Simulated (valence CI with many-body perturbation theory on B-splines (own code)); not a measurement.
## Hs CIII: what each term of the Hamiltonian does

Calculated by valence CI with perturbative core correlation (CI+MBPT): four valence electrons over a frozen Dirac-Fock core [He], radial functions for each j: 11 s, 11 p, 9 d, 7 f, 5 g, 2 h, 1 i, with the one-electron correlation potential Σ1 (screened to all orders), the two-electron term Σ2, the three-electron term Σ3, Breit, model QED; selected single and double excitations, second order for the rest (own B-spline code, finite nucleus).

No measured spectrum was set against this ion. As an estimate, large intervals hold to a few tenths of a per cent, small ones and those within an open d or f shell to about a per cent. Among the levels kept, up to 270 cm⁻¹ of a level comes from second order outside the variational space, and about a tenth of that is noise between levels of different J, which matters for small intervals.

Each rung adds one term. CI alone is the Dirac-Coulomb CI over the frozen core; QED comes last and gives the full result, which names the levels. Energies are above (2s^2 2p1/2^2) J=0 on the same rung, in eV.

Levels are named by their leading jj configuration (3d3/2^4 stands for four electrons in 3d with j = 3/2), which in mixed levels can hold well under half, so a name can repeat and another be missing. Letters in brackets count levels of one name in rising energy.

| Level | CI alone | + Σ1 | + Σ2 | + Σ3 | + Breit | Full |
| --- | --- | --- | --- | --- | --- | --- |
| (2s^2 2p1/2 2p3/2) J=1 | 9282 | 9283 | 9283 | 9282 | 9159 | 9157 |
| (2s^2 2p1/2 2p3/2) J=2 | 9319 | 9320 | 9320 | 9320 | 9170 | 9168 |
| (2s 2p1/2^2 2p3/2) J=2 | 9842 | 9842 | 9842 | 9841 | 9783 | 9710 |
| (2s 2p1/2^2 2p3/2) J=1 | 9983 | 9983 | 9983 | 9982 | 9939 | 9866 |
| (2s^2 2p3/2^2) J=2 | 18678 | 18679 | 18680 | 18679 | 18438 | 18432 |
| (2s^2 2p3/2^2) J=0 | 18761 | 18763 | 18763 | 18763 | 18552 | 18546 |
| (2s 2p1/2 2p3/2^2) J=2 [a] | 19088 | 19089 | 19089 | 19089 | 18921 | 18845 |
| (2s 2p1/2 2p3/2^2) J=3 | 19175 | 19176 | 19175 | 19175 | 18960 | 18884 |
| (2s 2p1/2 2p3/2^2) J=0 | 19245 | 19246 | 19246 | 19245 | 19105 | 19029 |
| (2s 2p1/2 2p3/2^2) J=2 [b] | 19325 | 19326 | 19326 | 19325 | 19139 | 19063 |
| (2s 2p1/2 2p3/2^2) J=1 [a] | 19305 | 19305 | 19305 | 19304 | 19141 | 19065 |
| (2s 2p1/2 2p3/2^2) J=1 [b] | 19311 | 19312 | 19311 | 19311 | 19147 | 19071 |
| (2p1/2^2 2p3/2^2) J=2 | 19889 | 19889 | 19887 | 19887 | 19795 | 19649 |
| (2p1/2^2 2p3/2^2) J=0 | 19973 | 19973 | 19972 | 19971 | 19910 | 19764 |
| (2s^2 2p1/2 3s) J=0 | 27521 | 27523 | 27523 | 27522 | 27372 | 27379 |
| (2s^2 2p1/2 3s) J=1 | 27530 | 27531 | 27532 | 27531 | 27374 | 27381 |
| (2s^2 2p1/2 3p1/2) J=1 | 27677 | 27678 | 27678 | 27678 | 27540 | 27526 |
| (2s^2 2p1/2 3p1/2) J=0 | 27774 | 27774 | 27774 | 27774 | 27652 | 27637 |
| (2s 2p1/2^2 3s) J=1 | 28035 | 28035 | 28035 | 28035 | 27967 | 27903 |
| (2s 2p1/2^2 3s) J=0 | 28110 | 28110 | 28110 | 28109 | 28049 | 27985 |
| (2s 2p1/2^2 3p1/2) J=1 | 28204 | 28204 | 28204 | 28203 | 28156 | 28070 |
| (2s 2p1/2^2 3p1/2) J=0 | 28199 | 28199 | 28199 | 28198 | 28163 | 28078 |
| (2s 2p3/2^3) J=2 | 28591 | 28592 | 28592 | 28592 | 28315 | 28236 |
| (2s 2p3/2^3) J=1 | 28732 | 28734 | 28733 | 28733 | 28471 | 28392 |
| (2p1/2 2p3/2^3) J=1 | 29223 | 29224 | 29224 | 29223 | 29030 | 28879 |
| (2p1/2 2p3/2^3) J=2 | 29261 | 29261 | 29261 | 29260 | 29041 | 28890 |
| (2s^2 2p1/2 3p3/2) J=2 | 30459 | 30460 | 30460 | 30460 | 30292 | 30278 |
| (2s^2 2p1/2 3p3/2) J=1 | 30455 | 30456 | 30456 | 30455 | 30295 | 30281 |
| (2s^2 2p1/2 3d3/2) J=2 | 30565 | 30566 | 30566 | 30566 | 30400 | 30382 |
| (2s^2 2p1/2 3d3/2) J=1 | 30597 | 30598 | 30599 | 30598 | 30427 | 30409 |
| (2s 2p1/2^2 3p3/2) J=2 | 30966 | 30966 | 30966 | 30965 | 30888 | 30803 |

(1) How does the ionisation energy move along the ladder, and which term matters most?

## Answers

(1) CI alone 47505, + Σ1 47506, + Σ2 47506, + Σ3 47506, + Breit 47329, + QED 47311 eV. The largest step is Breit, -177 eV. NIST lists 47300 ± 500 eV (theoretical).

The run behind this took 2.8 min of wall time on one thread of Arm Neoverse V2. The host was shared with other jobs.
